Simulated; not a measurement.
The lawrencium ion Lr21+, configuration [Hg] 5f2. Calculated with a radial shooting solver on a logarithmic mesh with Libxc functionals: scalar-relativistic Kohn-Sham, SCAN, spin-polarised, spherical densities, finite nucleus; open shells are filled with parallel spins first (spin-orbit coupling, left out, can overturn this in heavy ions); meta-GGA in the generalised Kohn-Sham scheme; Fermi nuclear charge, rms radius 5.95 fm (estimated from 0.836 A^(1/3) + 0.57 fm).

Unscreened Slater integrals over Kohn-Sham orbitals (eV). They are taken over the spin-up orbitals.

F0(5f,5f): 33.181
F2(5f,5f): 17.307
F4(5f,5f): 11.753
F6(5f,5f): 8.8292
F0(5f,6s): 27.983
G3(5f,6s): 6.6232
F0(5f,5d): 35.025
F2(5f,5d): 18.175
F4(5f,5d): 12.338
G1(5f,5d): 22.567
G3(5f,5d): 14.392
G5(5f,5d): 10.469
F0(5f,5p): 36.437
F2(5f,5p): 18.407
G2(5f,5p): 16.878
G4(5f,5p): 11.705
F0(6s,6s): 25.272
F0(6s,5d): 28.920
G2(6s,5d): 5.0487
F0(6s,5p): 29.596
G1(6s,5p): 3.1973
F0(5d,5d): 37.321
F2(5d,5d): 19.844
F4(5d,5d): 13.690
F0(5d,5p): 39.097
F2(5d,5p): 20.678
G1(5d,5p): 26.002
G3(5d,5p): 16.550
F0(5p,5p): 41.261
F2(5p,5p): 22.257

Derived for the open shells (J is the average intra-shell exchange parameter used in DFT+U). 5f: F4/F2 = 0.679, F6/F2 = 0.510, J = (286 F2 + 195 F4 + 250 F6)/6435 = 1.468 eV.

Time and hardware: the run behind this took 0.32 s of wall time on one thread (processor not recorded).
